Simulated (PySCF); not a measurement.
This PySCF input asks for the NMR shieldings of SMILES FB[AsH2], AsBFH3; the geometry comes from GFN2-xTB.

```python
import basis_set_exchange as bse
import numpy as np
from pyscf import gto, dft
from pyscf.prop import nmr

atoms = """
F     1.521780    1.094398    0.083913
B     0.879875   -0.045459   -0.063608
As   -1.028178   -0.024996   -0.699242
H     1.525592   -1.012480    0.127301
H    -1.433835    1.063148    0.247144
H    -1.462112   -1.072619    0.282917
"""
names = dict.fromkeys(["F", "B", "As", "H"], "pcSseg-1")
basis = {el: gto.basis.parse(bse.get_basis(n, elements=[el], fmt="nwchem")) for el, n in names.items()}
mol = gto.M(atom=atoms, basis=basis, charge=0, verbose=0)
mf = dft.RKS(mol, xc="PBE0")
mf.grids.level = 2
mf.grids.alignment = dft.numint.BLKSIZE   # the property module wants whole blocks of grid points
mf.conv_tol = 1e-9
mf.kernel()

calc = nmr.RKS(mf)   # GIAO
C = mf.mo_coeff
Co = C[:, mf.mo_occ > 0]
resp = mf.gen_response(singlet=True, hermi=2)
def vind(x):   # induced exchange potential for any number of trial vectors
    d = np.einsum("pi,xij,qj->xpq", C, 2 * x.reshape(-1, C.shape[1], Co.shape[1]), Co, optimize=True)
    return np.einsum("xpq,pi,qj->xij", resp(d - d.transpose(0, 2, 1)), C, Co, optimize=True).ravel()
mo1, _ = nmr.rhf.solve_mo1(calc, with_cphf=vind)
sigma = calc.kernel(mo1)
for i, s in enumerate(sigma):   # ppm
    w = np.linalg.eigvalsh((s + s.T) / 2)
    print("%2d %-2s iso %8.1f  s11 %8.1f  s22 %8.1f  s33 %8.1f" % (i, mol.atom_pure_symbol(i), w.mean(), *w))
```

**Question.** What are the results?

**Answer.** 
```
 0 F  iso    124.9  s11   -115.1  s22    -22.4  s33    512.2
 1 B  iso     27.1  s11    -64.4  s22     60.4  s33     85.3
 2 As iso   1864.8  s11   1739.3  s22   1803.2  s33   2051.9
 3 H  iso     24.8  s11     20.8  s22     23.8  s33     29.8
 4 H  iso     29.2  s11     22.2  s22     24.2  s33     41.1
 5 H  iso     29.2  s11     22.2  s22     24.1  s33     41.2
```

These numbers come from an equivalent density-fitted implementation of the same equations, which agrees with the script to about 0.01 ppm for H and up to a few tenths of a ppm for heavy atoms, so last digits may differ.

Relativistic effects, spin–orbit coupling among them, are left out; they matter for As and for the light atoms bonded to it.

Size and cost of the density-fitted run: 90 basis functions, 18 s wall time on 1 thread of an Intel Xeon, shared host; peak memory 0.39 GiB.
